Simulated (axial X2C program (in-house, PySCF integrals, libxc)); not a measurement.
Values are calculated unless marked as measured or tabulated.
# McF: input and output

Program: an axial X2C code built on PySCF integrals.

Input:
```json
{
 "zs": [
  115,
  9
 ],
 "q": 0,
 "bas": [
  "dyall-cv3z",
  "dyall-av3z"
 ],
 "levels": [
  "PBE0",
  "HF",
  "B97-3"
 ],
 "cc": true,
 "r0": 2.26,
 "thr": -1.0,
 "nmax": 90,
 "npts": 10,
 "nst": 2,
 "ntry": 6
}
```
```bash
python so2c.py task.json out
```

Keys: zs atomic numbers; q charge; bas basis sets; levels methods; cc coupled cluster on or off; r0 starting distance in Å; thr threshold in hartree for freezing inner shells (an s shell follows its p shell); nmax most natural virtual spinors; npts points on the curve; nst determinants followed; ntry starts of the search. HF also brings MP2.

Output of the PBE0 step, 2c, at R = 2.308 Å for the state Ω = 0. It starts from the PBE0 orbitals of the search at 2.260 Å.

```
two-component X2C + atomic mean field  PBE0
basis functions 236  fitting functions 1181  grid points 5080
iter        total energy     max residual
   1     -50969.750990433     1.01e+01
   2     -50970.472711948     8.44e-03
   3     -50970.467549118     1.99e-02
   4     -50970.474826342     4.42e-03
   5     -50970.475105428     7.55e-04
   6     -50970.475113813     1.20e-04
   7     -50970.475114187     1.83e-05
   8     -50970.475114194     7.10e-06
   9     -50970.475114195     1.22e-06
converged
one-electron -68664.92804637  Coulomb 18301.32738065  exact exchange -189.29377477  xc functional -586.09996954  nuclear repulsion 237.30433852  atomic mean-field constant -68.78504268
```
Energies are in hartree; totals compare only within one Hamiltonian and basis.

Timing: a run of the calculation behind this (2 atoms in its input) took 9.4 s on one thread of Intel Xeon at 2.3 GHz. The host was shared with other jobs, which can slow a run.
